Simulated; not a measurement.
Isolated molecules relaxed with PBE0-D4/def2-TZVP; ΔE leaves out vibrations. CCSD(T)/CBS adds triple-zeta CCSD(T) − MP2 to the extrapolated MP2 energy (def2 sets, frozen cores). This one scheme is used for every species. Functionals use def2-TZVPP. B3LYP here is the variant with VWN-RPA as its local correlation; programs differ in this. HSE06 is defined as in plane-wave codes. def2 core potentials past Kr. For Sn outer-core shells are correlated without core-valence functions, which leaves a few kJ/mol of doubt a bond. One conformer a species, not always the lowest.

Consider the ligand exchange at the Sn–C bond: `[CH3][SnH3]` + `O=CO` → `O=C[O][SnH3]` + CH₄.

`[CH3][SnH3]`:

```xyz
8

C    -0.828    0.327   -0.729
Sn    0.712   -0.281    0.626
H    -0.397    0.560   -1.702
H    -1.334    1.212   -0.344
H    -1.558   -0.475   -0.847
H     1.513   -1.666    0.023
H     1.854    0.976    0.820
H     0.039   -0.654    2.152
```

`O=CO`:

Cartesian coordinates in Å:
```
O 0.602 0.745 -0.931
C -0.191 0.347 -0.131
O -0.058 -0.765 0.596
H -1.141 0.842 0.117
H 0.787 -1.170 0.349
```

`O=C[O][SnH3]`:

```xyz
8

O     0.435   -1.022   -1.334
C     0.275    0.167   -1.512
O    -0.051    1.001   -0.568
Sn   -0.220   -0.085    1.169
H     0.394    0.643   -2.497
H     1.296   -0.735    1.559
H    -1.491   -1.193    1.001
H    -0.637    1.224    2.180
```

CH₄:

Z-matrix (Å, degrees):
```
C
H 1 1.090
H 1 1.090 2 109.5
H 1 1.090 2 109.5 3 -120.0
H 1 1.090 2 109.5 3 120.0
```

CCSD(T)/CBS gives -70.9 kJ/mol.

**Question.** Another level gave -80.5 kJ/mol. Which?
A. B97M-V/def2-TZVPP
B. B3LYP-D4/def2-TZVPP
C. HSE06-D4/def2-TZVPP
D. RPA@PBE/def2-TZVPP

**Answer.** A. B97M-V -80.5, B3LYP-D4 -72.5, HSE06-D4 -63.6, RPA@PBE/def2-TZVPP -67.9 kJ/mol.

Largest T1 diagnostic among the species: 0.017.

At CCSD(T), def2-SVP lies −3.7 kJ/mol from the extrapolated value and def2-TZVPP +4.4 kJ/mol. From PBE to PBE0 (25 % exact exchange), in def2-TZVPP and without D4, ΔE moves by +3.0 kJ/mol.

CCSD(T)/CBS has its own doubt, a few kJ/mol and more with outer-core shells, so smaller differences from it don't rank the levels.

Wall times of runs on species here (5 to 8 atoms): CCSD(T)/def2-SVP single point (4 runs), 0.2 to 6.5 s each; PBE0-D4/def2-TZVPP single point (4 runs), 0.25 to 3.9 s each; B3LYP-D4/def2-TZVPP single point (4 runs), 0.4 to 6 s each; PBE0-D4/def2-TZVP relaxation (4 runs), 0.85 to 49 s each; CCSD(T)/def2-TZVPP single point (4 runs), 0.55 s to 2.8 min each; PBE0-D4/def2-TZVP vibrational analysis (4 runs), 1.7 s to 2.4 min each. They ran on 2 threads of AMD EPYC or Arm Neoverse V1 (where recorded). Some hosts were shared with other jobs. The program was a development build.
